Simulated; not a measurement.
H3AlCl3N, charge -1, doublet, at the geometry of the source list (a state made from the parent by changing its charge; the spin is typed, not shown lowest) (a gas-phase anion, which may not be bound at this level), atoms displaced at random by about 0.02 Å a coordinate; HF/STO-3G.

Here is a job for the program.
Input:
```yaml
crystal:
  periodic: [false, false, false]
  atoms:
    - {symbol: Al, position_ang: [-0.03768807, 0.74978098, 0.74962595]}
    - {symbol: Cl, position_ang: [1.94787146, 1.16299101, 0.96314073]}
    - {symbol: Cl, position_ang: [-0.92013049, -0.44209280, 2.26362595]}
    - {symbol: Cl, position_ang: [-1.28292291, 2.11829185, -0.08483724]}
    - {symbol: N, position_ang: [0.03707251, -0.73353684, -0.75039015]}
    - {symbol: H, position_ang: [-0.63407089, -0.46686128, -1.51374351]}
    - {symbol: H, position_ang: [-0.13303858, -1.63405530, -0.42447096]}
    - {symbol: H, position_ang: [0.98813881, -0.74823940, -1.23840984]}
basis:
  gaussian:
    orbitals: STO-3G
hamiltonian:
  xc: hf
total_charge: -1
magnetization: {spin_polarized: true, initial_magnetization: 1}
relax: {f_tol: 0.002}
```

What the program printed (banner, timings and long lists left out):

```
Functional definition: HF
563 factors; integrals over basis functions are off by at most 1.6e-5 eV
mean field evaluation 1: about -45122.3846 eV, gradient 1.1e1 eV
mean field evaluation 2: about -45122.4749 eV, gradient 1.1e1 eV
mean field evaluation 4: about -45123.6528 eV, gradient 7.9e-1 eV
mean field evaluation 8: about -45123.6613 eV, gradient 1.3e-2 eV
mean field evaluation 16: about -45123.6448 eV, gradient 5.1e-1 eV
mean field evaluation 32: about -45121.9200 eV, gradient 1.3e0 eV
mean field -45123.66131074 eV, -1658.2639672537 hartree, gradient 5.7e-5 eV, S^2 0.751358; 0 other end points of the search recorded, 0 dependent functions left out
the calculation of the forces begins
reference -45123.66131074 eV, -1658.2639672537 hartree; 38, 37 occupied and 6, 7 virtual orbitals, 563 factors
relax step   1: F+E_penalty+E_count = -45123.66131074 eV  Δ(F+E_penalty+E_count) = +0.000e0 eV  max|allowed force component| = 6.550e0 eV/Å  Δτ_max = 0.0000 Å  (56 SCF iters, accepted)
these checks for a lower state are left out or cut short: starts, cluster_reference, orbital_swaps, neighbouring_geometries, increment
563 factors; integrals over basis functions are off by at most 1.6e-5 eV
mean field -45125.96259649 eV, -1658.3485379448 hartree, gradient 2.5e-5 eV, S^2 0.751887; 0 other end points of the search recorded, 0 dependent functions left out
the calculation of the forces begins
reference -45125.96259649 eV, -1658.3485379448 hartree; 38, 37 occupied and 6, 7 virtual orbitals, 563 factors
relax step   2: F+E_penalty+E_count = -45125.96259649 eV  Δ(F+E_penalty+E_count) = -2.301e0 eV  max|allowed force component| = 1.855e0 eV/Å  Δτ_max = 0.1949 Å  (30 SCF iters, accepted)
these checks for a lower state are left out or cut short: starts, cluster_reference, orbital_swaps, neighbouring_geometries, increment
563 factors; integrals over basis functions are off by at most 1.2e-5 eV
mean field -45126.74166101 eV, -1658.3771680381 hartree, gradient 2.5e-5 eV, S^2 0.753329; 0 other end points of the search recorded, 0 dependent functions left out
the calculation of the forces begins
reference -45126.74166101 eV, -1658.3771680381 hartree; 38, 37 occupied and 6, 7 virtual orbitals, 563 factors
relax step   3: F+E_penalty+E_count = -45126.74166101 eV  Δ(F+E_penalty+E_count) = -7.791e-1 eV  max|allowed force component| = 1.119e0 eV/Å  Δτ_max = 0.1947 Å  (30 SCF iters, accepted)
[...]
relax step   4: F+E_penalty+E_count = -45127.10433279 eV  Δ(F+E_penalty+E_count) = -3.627e-1 eV  max|allowed force component| = 8.712e-1 eV/Å  Δτ_max = 0.1910 Å  (29 SCF iters, accepted)
relax step   5: F+E_penalty+E_count = -45127.27137929 eV  Δ(F+E_penalty+E_count) = -1.670e-1 eV  max|allowed force component| = 6.781e-1 eV/Å  Δτ_max = 0.1999 Å  (27 SCF iters, accepted)
relax step   6: F+E_penalty+E_count = -45127.24492905 eV  Δ(F+E_penalty+E_count) = +2.645e-2 eV  max|allowed force component| = 1.912e0 eV/Å  Δτ_max = 0.1360 Å  (30 SCF iters, rejected (line search))
relax step   7: F+E_penalty+E_count = -45127.31176308 eV  Δ(F+E_penalty+E_count) = -4.038e-2 eV  max|allowed force component| = 4.102e-1 eV/Å  Δτ_max = 0.0663 Å  (21 SCF iters, accepted)
relax step   8: F+E_penalty+E_count = -45127.33274137 eV  Δ(F+E_penalty+E_count) = -2.098e-2 eV  max|allowed force component| = 1.079e-1 eV/Å  Δτ_max = 0.1000 Å  (27 SCF iters, accepted)
relax step   9: F+E_penalty+E_count = -45127.32861750 eV  Δ(F+E_penalty+E_count) = +4.124e-3 eV  max|allowed force component| = 6.938e-1 eV/Å  Δτ_max = 0.1463 Å  (27 SCF iters, rejected (line search))
relax step  10: F+E_penalty+E_count = -45127.34114274 eV  Δ(F+E_penalty+E_count) = -8.401e-3 eV  max|allowed force component| = 6.405e-2 eV/Å  Δτ_max = 0.0731 Å  (26 SCF iters, accepted)
relax step  11: F+E_penalty+E_count = -45127.34586743 eV  Δ(F+E_penalty+E_count) = -4.725e-3 eV  max|allowed force component| = 1.708e-1 eV/Å  Δτ_max = 0.0725 Å  (21 SCF iters, accepted)
relax step  12: F+E_penalty+E_count = -45127.34791179 eV  Δ(F+E_penalty+E_count) = -2.044e-3 eV  max|allowed force component| = 3.874e-1 eV/Å  Δτ_max = 0.0924 Å  (27 SCF iters, accepted)
relax step  13: F+E_penalty+E_count = -45127.35709039 eV  Δ(F+E_penalty+E_count) = -9.179e-3 eV  max|allowed force component| = 1.488e-2 eV/Å  Δτ_max = 0.0906 Å  (27 SCF iters, accepted)
relax step  14: F+E_penalty+E_count = -45127.35767653 eV  Δ(F+E_penalty+E_count) = -5.861e-4 eV  max|allowed force component| = 6.005e-2 eV/Å  Δτ_max = 0.0391 Å  (21 SCF iters, accepted)
relax step  15: F+E_penalty+E_count = -45127.35696543 eV  Δ(F+E_penalty+E_count) = +7.111e-4 eV  max|allowed force component| = 8.943e-2 eV/Å  Δτ_max = 0.0515 Å  (21 SCF iters, rejected (line search))
relax step  16: F+E_penalty+E_count = -45127.35818797 eV  Δ(F+E_penalty+E_count) = -5.114e-4 eV  max|allowed force component| = 1.865e-3 eV/Å  Δτ_max = 0.0187 Å  (22 SCF iters, accepted)
relax step  17: F+E_penalty+E_count = -45127.35823470 eV  Δ(F+E_penalty+E_count) = -4.673e-5 eV  max|allowed force component| = 9.461e-3 eV/Å  Δτ_max = 0.0153 Å  (21 SCF iters, accepted)
[...]
the calculation of the forces begins
reference -45127.35823779 eV, -1658.3998268168 hartree; 38, 37 occupied and 6, 7 virtual orbitals, 568 factors
relax step  18: F+E_penalty+E_count = -45127.35823779 eV  Δ(F+E_penalty+E_count) = -3.089e-6 eV  max|allowed force component| = 3.265e-3 eV/Å  Δτ_max = 0.0006 Å  (24 SCF iters, accepted)
these checks for a lower state are left out or cut short: starts, cluster_reference, orbital_swaps, neighbouring_geometries, increment
568 factors; integrals over basis functions are off by at most 1.2e-5 eV
mean field -45127.35823895 eV, -1658.3998268593 hartree, gradient 7.7e-5 eV, S^2 0.752124; 0 other end points of the search recorded, 0 dependent functions left out
the calculation of the forces begins
reference -45127.35823895 eV, -1658.3998268593 hartree; 38, 37 occupied and 6, 7 virtual orbitals, 568 factors
relax step  19: F+E_penalty+E_count = -45127.35823895 eV  Δ(F+E_penalty+E_count) = -1.155e-6 eV  max|allowed force component| = 1.194e-4 eV/Å  Δτ_max = 0.0005 Å  (24 SCF iters, accepted)
568 factors; integrals over basis functions are off by at most 1.2e-5 eV
mean field -45127.35823895 eV, -1658.3998268593 hartree, gradient 7.7e-5 eV, S^2 0.752124; 1 other end points of the search recorded, 0 dependent functions left out
the calculation of the forces begins
reference -45127.35823895 eV, -1658.3998268593 hartree; 38, 37 occupied and 6, 7 virtual orbitals, 568 factors
Total energy: -45127.35823895 eV, -1658.3998268593 hartree
Atom 0 at    -0.061338     0.867902     0.943385 Å, force    -0.000011    -0.000082    -0.000119 eV/Å
Atom 1 at     2.219359     0.682073     0.815893 Å, force     0.000025    -0.000044    -0.000022 eV/Å
Atom 2 at    -1.224351    -0.814442     1.977780 Å, force    -0.000057     0.000031     0.000001 eV/Å
Atom 3 at    -1.136016     2.087828    -0.672076 Å, force    -0.000026     0.000004     0.000030 eV/Å
Atom 4 at     0.029267    -0.511835    -0.564765 Å, force     0.000006     0.000059     0.000065 eV/Å
Atom 5 at    -0.909381    -0.780628    -0.891435 Å, force    -0.000068    -0.000019     0.000036 eV/Å
Atom 6 at     0.504656    -1.374016    -0.263648 Å, force     0.000096    -0.000033     0.000050 eV/Å
Atom 7 at     0.543038    -0.150604    -1.380592 Å, force     0.000035     0.000084    -0.000040 eV/Å
Dipole moment:     0.040274    -0.613880    -0.671013 e Å
```
